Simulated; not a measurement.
Values are calculated unless marked as measured or tabulated.
All-electron atom: Es II in [Rn] 5f11 7s1. Code: a radial shooting solver on a logarithmic mesh with Libxc functionals. Model: Dirac Kohn-Sham, PBE, spin-unpolarised, spherical densities, finite nucleus; open shells are shared between the two j in proportion to 2j + 1; Fermi nuclear charge, rms radius 5.85 fm (estimated from 0.836 A^(1/3) + 0.57 fm).

Unscreened Slater integrals over Kohn-Sham orbitals (eV). Large and small components are both included.

\begin{tabular}{lr}
integral & value \\ \hline
F0(7s1/2,7s1/2) & 6.9227 \\
F0(7s1/2,5f7/2) & 8.7581 \\
G3(7s1/2,5f7/2) & 0.52125 \\
F0(7s1/2,5f5/2) & 8.7873 \\
G3(7s1/2,5f5/2) & 0.47536 \\
F0(7s1/2,6p3/2) & 8.4525 \\
G1(7s1/2,6p3/2) & 1.0982 \\
F0(5f7/2,5f7/2) & 21.249 \\
F2(5f7/2,5f7/2) & 10.318 \\
F4(5f7/2,5f7/2) & 6.6754 \\
F6(5f7/2,5f7/2) & 4.8813 \\
F0(5f7/2,5f5/2) & 21.645 \\
F2(5f7/2,5f5/2) & 10.535 \\
F4(5f7/2,5f5/2) & 6.8239 \\
G2(5f7/2,5f5/2) & 10.517 \\
G4(5f7/2,5f5/2) & 6.8150 \\
G6(5f7/2,5f5/2) & 4.9870 \\
F0(5f7/2,6p3/2) & 16.339 \\
F2(5f7/2,6p3/2) & 6.9325 \\
G2(5f7/2,6p3/2) & 4.4780 \\
G4(5f7/2,6p3/2) & 3.2775 \\
F0(5f5/2,5f5/2) & 22.059 \\
F2(5f5/2,5f5/2) & 10.773 \\
F4(5f5/2,5f5/2) & 6.9895 \\
F0(5f5/2,6p3/2) & 16.509 \\
F2(5f5/2,6p3/2) & 6.8705 \\
G2(5f5/2,6p3/2) & 4.2654 \\
G4(5f5/2,6p3/2) & 3.1491 \\
F0(6p3/2,6p3/2) & 14.334 \\
F2(6p3/2,6p3/2) & 7.7893 \\
\end{tabular}

Cost: the run behind this took 0.22 s (wall time) on one thread (processor not recorded).
